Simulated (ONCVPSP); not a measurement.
## Fr, ONCV: configuration errors across variants

ONCVPSP 4.0.1 input, shortened (lines: element, Z, core and valence counts, functional; n l f; lmax; l rc ep ncon nbas qcut; lloc lpopt rc5 dvloc0; l nproj debl; icmod fcfact rcfact), PBEsol, scalar-relativistic:

```
  Fr 87.00   13    3  -116133      upf
    1    0    2.00
    2    0    2.00
    2    1    6.00
    3    0    2.00
    3    1    6.00
    3    2   10.00
    4    0    2.00
    4    1    6.00
    4    2   10.00
    4    3   14.00
    5    0    2.00
    5    1    6.00
    5    2   10.00
    6    0    2.00
    6    1    6.00
    7    0    1.00
    2
    0    3.35    0.00    4    7    3.70
    1    2.15    0.00    4    7    4.10
    2    3.20    0.03    4    9    3.00
    4    5    1.60    6.00
    0    2    1.00
    1    2    0.80
    2    2    2.00
    1    0.30    0.00
```

In the d channel the program set the typed energies aside and used 0.050, 2.050 Ha.

All-electron excitation energies from the reference (eV): (1) 6s2 6p6 7s0 3.971; (2) 6s2 6p6 7s0.5 1.521; (3) 6s2 6p6 7s0 7p1 1.593; (4) 6s2 6p5 7s1 16.319.

2 further variants failed, have other tests or another functional or relativity, and are left out.

Errors AE − PS in meV (a dash: test not solved or not reliable):

| change | (1) | (2) | (3) | (4) | bound ghosts | GHOST(+) flags above zero |
| --- | --- | --- | --- | --- | --- | --- |
| base | -1.1 | -0.2 | -0.6 | -13 | none | s |
| s: rc 3.66 | -1.2 | -0.2 | -0.7 | -13 | none | s |
| local potential polynomial inside 1.65 bohr (lpopt 5, dvloc0 6 Ha) | -1.1 | -0.2 | -0.6 | -13 | none | none |
| s: qcut 3.6; p: qcut 3.9; d: qcut 2.9 | -1.1 | -0.2 | -0.6 | -13 | none | s |
| s: nproj 4 | -1.2 | -0.2 | -0.6 | -14 | none | s |

Task: Give the same row for: core correction polynomial model core, fcfact 0.86.

Result: -1.2, -0.2, -0.6, -13; bound ghosts: none; GHOST(+) flags above zero: s.

Timing: 6 timed runs behind this took 4.3 to 5.3 s of wall time each (median 4.4 s), on one thread (processor not recorded).
